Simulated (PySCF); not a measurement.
## Dipole response of At (astatine, neutral)

[Xe] 4f14 5d10 6s2 6p5, 2P determinant. All numbers are calculated (PySCF 2.14, scalar relativity through the core potential, in aug-cc-pwCVDZ-PP with ECP60MDF). Coupled (time-dependent) response in atomic units; α is the mean over directions. A double-zeta set is small for polarisabilities.

| method | mean α (bohr³) | α xx, yy, zz | C₆ (like pair) | S(−4) |
| --- | --- | --- | --- | --- |
| UHF | 36.66 | 32.55, 38.71, 38.71 | 452.6 | 240.4 |
| PBE | 39.70 | 34.81, 42.15, 42.15 | 495.7 | 311.0 |
| PBE0 | 38.41 | 33.88, 40.68, 40.68 | 477.1 | 278.4 |
| PBEsol | 39.68 | 34.86, 42.10, 42.10 | 495.0 | 309.8 |
| BP86 | 39.75 | 34.99, 42.13, 42.13 | 495.5 | 311.0 |

S(−4) is the Cauchy moment in α(ω) = α(0) + S(−4) ω² + …

Reference α: 42 ± 4 bohr³ (recommended; Schwerdtfeger and Nagle, table of static dipole polarizabilities (2023 update)). Published C₆: 351.0 (Gould and Bucko (2016)).

Spin-orbit coupling is absent.

α(iu) at UHF:

```tsv
u (hartree)	α(iu) (bohr³)
0	36.66
0.0500	36.07
0.100	34.46
0.200	29.54
0.300	24.29
0.500	16.11
0.750	10.23
1.00	7.069
1.50	4.094
2.00	2.778
3.00	1.607
5.00	0.7658
```

A single London oscillator, α(iu) = α/(1 + u²/ω²), gives C₆ = (3/4) ω α². Matching the computed C₆ needs ω = 4 × 452.6 / (3 × 36.66²) = 0.449 hartree.

The components differ because the open shell of this determinant is not spherical; for a pure term their mean is the scalar polarisability.

Energies and moments cover only the electrons outside the core potential. Spin-orbit coupling, absent here, splits the open shell strongly.
